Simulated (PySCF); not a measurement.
(1S)-1-cyclopropylethanol (C5H10O), SMILES C[C@@H](C1CC1)O. Atoms are numbered in the order given.

```xyz
16

C      1.4547    -0.2563     0.9107
C      0.5924    -0.7054    -0.2588
O      1.2144    -0.4068    -1.4906
C     -0.8254    -0.1718    -0.2637
C     -1.5988     0.1730     0.9705
C     -1.1349     1.2666     0.0535
H      2.4655    -0.6697     0.7881
H      1.0574    -0.5998     1.8772
H      1.5479     0.8415     0.9472
H      0.5321    -1.8072    -0.2332
H      1.1287     0.5447    -1.6222
H     -1.4088    -0.5982    -1.0867
H     -2.6635    -0.0725     0.9944
H     -1.1003     0.0831     1.9391
H     -0.3273     1.9125     0.4111
H     -1.8750     1.7827    -0.5635
```

Coordinates come from a PBE0-D3(BJ)/def2-SVP optimisation. One conformer was computed; it need not be the lowest.

Two levels are set side by side: PBE/pcSseg-1 (PySCF) and PBE0/pcSseg-1 (PySCF). GIAO shifts against H2O (¹⁷O), TMS (¹H), TMS (¹³C) at the same level; non-relativistic, no solvent, atoms listed together averaged. Differences are taken from unrounded values.

| quantity | PBE0 | PBE | PBE minus PBE0 |
|---|---|---|---|
| δ(¹³C) of C1 (ppm) | 19.2 | 19.2 | 0.0 |
| δ(¹³C) of C2 (ppm) | 68.7 | 72.5 | 3.8 |
| δ(¹⁷O) of O3 (ppm) | 75.6 | 86.8 | 11.2 |
| δ(¹³C) of C4 (ppm) | 21.4 | 23.3 | 1.9 |
| δ(¹H) of H10 (ppm) | 4.28 | 4.46 | 0.17 |
| δ(¹H) of H11 (ppm) | 0.09 | -0.09 | -0.19 |
| δ(¹H) of H12 (ppm) | 1.40 | 1.45 | 0.05 |

Rough cost on one machine, each run with all the roots and properties that it gave: PBE0 against PBE within a factor of 2.
